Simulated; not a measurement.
`C=C(Br)CF` + `N[SiH3]` → `C=C(Br)N[SiH3]` + fluoromethane  (substitution at a C–C bond)

Gas-phase electronic energies from the program, PBE0-D4/def2-TZVP geometries. CCSD(T)/CBS adds triple-zeta CCSD(T) − MP2 to the extrapolated MP2 energy (def2 sets, frozen cores). This one scheme is used for every species. DFT in def2-TZVPP. B3LYP here is the variant with VWN-RPA as its local correlation; programs differ in this. For Br outer-core shells are correlated without core-valence functions, which leaves a few kJ/mol of doubt a bond. Scalar relativity is left out up to krypton. One conformer a species, not always the lowest.

`C=C(Br)CF`:

Cartesian coordinates in Å:
```
C 0.510 -0.991 -0.861
C -0.175 -0.439 0.122
Br -1.273 -1.455 1.279
C -0.200 1.010 0.476
F 0.603 1.734 -0.372
H 1.123 -0.360 -1.493
H 0.478 -2.054 -1.057
H -1.222 1.398 0.405
H 0.156 1.155 1.501
```

`N[SiH3]`:

```xyz
7

N    -0.271   -1.010    0.209
Si    0.057    0.643   -0.132
H    -0.078   -1.378    1.127
H    -0.097   -1.708   -0.497
H    -0.542    1.461    0.955
H     1.501    1.018   -0.225
H    -0.570    0.974   -1.437
```

`C=C(Br)N[SiH3]`:

Cartesian coordinates in Å:
```
C 0.162 -1.364 -1.022
C 0.767 -0.192 -0.846
Br 2.339 0.213 -1.835
N 0.400 0.808 0.020
Si -0.834 0.657 1.235
H -0.756 -1.590 -0.490
H 0.562 -2.109 -1.689
H 0.876 1.684 -0.107
H -2.174 0.424 0.635
H -0.819 1.948 1.963
H -0.524 -0.479 2.138
```

`CF`:

Z-matrix (Å, degrees):
```
C
F 1 1.376
H 1 1.092 2 109.1
H 1 1.092 2 109.1 3 -120.0
H 1 1.092 2 109.1 3 120.0
```

(1) Is it downhill or uphill in electronic energy at CCSD(T)/CBS, and by how much? (Estimate.)

(2) What do these levels give: B3LYP-D4, PBE0, HF/def2-TZVPP, CCSD(T)/def2-TZVPP, MP2/CBS(def2), CCSD/CBS(def2)? (Best estimate.)

Largest T1 diagnostic among the species: 0.010.

Answers

(1) Computed: Uphill: ΔE = +18.1 kJ/mol.

(2) The calculation gave: B3LYP-D4 8.9, PBE0 14.7, HF/def2-TZVPP 23.1, CCSD(T)/def2-TZVPP 18.4, MP2/CBS(def2) 14.6, CCSD/CBS(def2) 20.1 kJ/mol.

In def2-TZVPP, CCSD(T) changes the Hartree–Fock value by −4.8 kJ/mol (the triples alone add −2.0 kJ/mol) and MP2 changes it by −8.2 kJ/mol. The D4 term adds −6.0 kJ/mol with B3LYP and −3.4 kJ/mol with PBE0; it sums over pairs of atoms, weighted by their polarisabilities, and B3LYP, whose exchange is more repulsive, gets the larger term.

Wall times of runs on species here (5 to 11 atoms): PBE0-D4/def2-TZVPP single point (4 runs), 0.55 to 4.9 s each; B3LYP-D4/def2-TZVPP single point (4 runs), 0.8 to 8 s each; PBE0-D4/def2-TZVP vibrational analysis (3 runs), 7.5 s to 2.3 min each; PBE0-D4/def2-TZVP relaxation (4 runs), 4 to 86 s each; CCSD(T)/def2-TZVPP single point (4 runs), 1.5 s to 5.9 min each. They ran on 2 to 4 threads of Arm Neoverse V1 or Arm Neoverse V2 (where recorded). Some hosts were shared with other jobs. The program was a development build.
